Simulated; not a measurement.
Neutral tennessine, configuration [Rn] 5f14 6d9 7s2 7p6 (a chosen configuration; the ground configuration is not known). Method: scalar-relativistic Kohn-Sham, TASK exchange with Perdew-Wang LDA correlation, spin-polarised, spherical densities, finite nucleus; open shells are filled with parallel spins first (spin-orbit coupling, left out, can overturn this in heavy ions); meta-GGA in the generalised Kohn-Sham scheme; Fermi nuclear charge, rms radius 6.13 fm (estimated from 0.836 A^(1/3) + 0.57 fm); computed with a radial shooting solver on a logarithmic mesh with Libxc functionals.

Local quantities along the radius. ELF = 1/(1 + alpha^2) is the electron localisation function; alpha = (tau - tau_W)/tau_unif compares the Pauli kinetic energy density with that of the uniform gas (summed over spins). tau is taken from the large components.

| r (bohr) | ELF | alpha |
|---|---|---|
| 0.001296 | 0.999 | 0.02289 |
| 0.001771 | 0.999 | 0.03379 |
| 0.002439 | 0.997 | 0.05437 |
| 0.003332 | 0.991 | 0.09497 |
| 0.004552 | 0.967 | 0.1853 |
| 0.006268 | 0.856 | 0.4099 |
| 0.008564 | 0.558 | 0.8891 |
| 0.0117 | 0.338 | 1.400 |
| 0.01611 | 0.442 | 1.123 |
| 0.02201 | 0.695 | 0.6619 |
| 0.03007 | 0.747 | 0.5826 |
| 0.04141 | 0.493 | 1.015 |
| 0.05657 | 0.369 | 1.308 |
| 0.07791 | 0.655 | 0.7260 |
| 0.1064 | 0.590 | 0.8341 |
| 0.1454 | 0.352 | 1.357 |
| 0.2002 | 0.673 | 0.6978 |
| 0.2736 | 0.524 | 0.9532 |
| 0.3737 | 0.363 | 1.326 |
| 0.5147 | 0.644 | 0.7430 |
| 0.7031 | 0.462 | 1.079 |
| 0.9606 | 0.515 | 0.9703 |
| 1.323 | 0.490 | 1.020 |
| 1.807 | 0.445 | 1.117 |
| 2.489 | 0.635 | 0.7576 |
| 3.4 | 0.647 | 0.7386 |
| 4.645 | 0.311 | 1.488 |
| 6.397 | 0.025 | 6.308 |
| 8.739 | 0.000 | 51.27 |

On this mesh the ELF has minima near r = 0.012, 0.048, 0.15, 0.32, 0.83, 1.5 bohr, which separate the shells, and maxima near 0.026 (0.75), 0.091 (0.69), 0.23 (0.69), 0.51 (0.64), 1.1 (0.54), 2.9 (0.68).

Cost: the run behind this took 0.36 s on one thread (processor not recorded).
